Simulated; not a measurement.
Results of a calculation; reference values are marked as such.
All-electron atom: the oxygen ion O4+ in 1s1 2s2 3d1 (not the ground configuration).

Level of theory: non-relativistic Kohn-Sham, exchange-only LDA, spin-polarised, spherical densities, point nucleus; open shells are filled with parallel spins first (a radial shooting solver on a logarithmic mesh with Libxc functionals).

Energy parts (Ry):
part                  energy
total              -89.71910
kinetic             89.71910
electron-nucleus  -191.58462
Hartree             19.13082
exchange            -6.98440

Orbitals (lengths in bohr, moments of r in powers of bohr; r(max) is where P^2 peaks):
orbital  occ.  eigenvalue (Ry)  r(max)    <r^2>   <1/r>     <r>
1s up       1        -52.76729  0.1259  0.04864   7.907  0.1906
1s down     0        -49.20358  0.1279  0.05156   7.741  0.1958
2s up       1         -8.96431  0.7169   0.8491   1.735  0.8501
2s down     1         -8.63255  0.7327   0.8718   1.718  0.8623
2p up       0         -8.26117  0.5730   0.6657   1.725  0.7387
2p down     0         -7.86818  0.5991   0.7032   1.659  0.7619
3s up       0         -3.11476   2.027    5.331  0.6658   2.168
3s down     0         -2.79630   2.052    5.614  0.6512   2.221
3d up       1         -2.55226   1.630    4.319  0.6140   1.932
3d down     0         -2.30042   1.579    4.326  0.6211   1.925

The highest occupied level is 3d up at -34.725 eV. The configuration is held as typed, so some empty levels lie below it. The electron density at the nucleus is 189.7 e/bohr^3. Summed over all electrons, <r^2> = 6.088 bohr^2, which gives a Langevin (diamagnetic) susceptibility term of -4.82 x 10^-6 cm^3/mol. Virial ratio -V/T = 2.00000.

Run time: the calculation behind this needed 0.08 s of wall time on one thread (processor not recorded).
